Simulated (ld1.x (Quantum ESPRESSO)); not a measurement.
# Er (Z = 68) TM: all-electron and pseudo phase curves

erbium, norm-conserving Troullier–Martins (Kleinman–Bylander form), made with ld1.x (Quantum ESPRESSO) 7.5 (PBE, scalar-relativistic). Core [Kr] 4d10, reference 4f12 5s2 5p6 5d0 6s2 6p0. Waves: 5s (bound): rc 1.45 bohr; 5p (bound): rc 1.55 bohr; 5d (bound, empty): rc 2.25 bohr; 4f (bound): rc 0.80 bohr. Local part: all-electron potential smoothed inside 1.65 bohr (lloc = -1). Core correction: none.

Occupied shells without a wave of their own: 6s. They enter only through the test configuration that unscreens the potential.

The phase is arctan(r·u′/u) with u = r·R(r), unwrapped; energies in Ry, scanned from -6 to 5 Ry. A pole is an energy at which the radial function vanishes at the test radius. The pseudo phase is shifted by a multiple of π to meet the all-electron one at the reference energy, and phase errors are pseudo minus all-electron; the curves can meet again beyond the range given. Levels narrower than the energy grid can be missing from the lists of poles.

```csv
channel,radius (bohr),reference energy (Ry),"poles, all-electron","poles, pseudo",unbroken range about the reference energy with phases within 0.05 rad,phase error 1 Ry above the reference energy (rad)
s,2.46,-3.81,"-3.66, 4.67","-3.66, 4.21",below 0.4,-0.000
p,2.46,-1.94,-1.54,-1.54,below 1.7,-0.001
d,2.46,-0.07,1.45,1.43,below 3.8,-0.002
f,2.46,-0.23,-0.17,-0.17,below 1.8,+0.006
```

Phases in the s channel:

| E (Ry) | all-electron | pseudo |
| --- | --- | --- |
| -6.00 | 1.372 | 1.372 |
| -5.74 | 1.364 | 1.364 |
| -5.48 | 1.354 | 1.354 |
| -5.22 | 1.341 | 1.341 |
| -4.96 | 1.324 | 1.323 |
| -4.70 | 1.298 | 1.297 |
| -4.44 | 1.250 | 1.250 |
| -4.18 | 1.115 | 1.114 |
| -3.92 | -0.512 | -0.513 |
| -3.66 | -1.572 | -1.572 |
| -3.40 | -1.685 | -1.685 |
| -3.14 | -1.732 | -1.732 |
| -2.88 | -1.762 | -1.762 |
| -2.62 | -1.786 | -1.786 |
| -2.36 | -1.808 | -1.808 |
| -2.10 | -1.831 | -1.831 |
| -1.84 | -1.855 | -1.855 |
| -1.58 | -1.882 | -1.883 |
| -1.32 | -1.914 | -1.916 |
| -1.06 | -1.953 | -1.956 |
| -0.80 | -2.003 | -2.006 |
| -0.54 | -2.068 | -2.074 |
| -0.28 | -2.158 | -2.167 |
| -0.02 | -2.289 | -2.305 |
| 0.24 | -2.490 | -2.520 |
| 0.50 | -2.801 | -2.855 |
| 0.76 | -3.230 | -3.306 |
| 1.02 | -3.662 | -3.736 |
| 1.28 | -3.979 | -4.036 |
| 1.54 | -4.184 | -4.227 |
| 1.80 | -4.317 | -4.351 |
| 2.06 | -4.409 | -4.437 |
| 2.32 | -4.475 | -4.500 |
| 2.58 | -4.525 | -4.548 |
| 2.84 | -4.564 | -4.586 |
| 3.10 | -4.595 | -4.617 |
| 3.36 | -4.622 | -4.643 |
| 3.62 | -4.644 | -4.667 |
| 3.88 | -4.664 | -4.688 |
| 4.14 | -4.681 | -4.707 |
| 4.40 | -4.697 | -4.726 |
| 4.66 | -4.712 | -4.744 |
| 4.92 | -4.725 | -4.763 |

Time and hardware: the run behind this needed 2.1 s on one thread (processor not recorded).
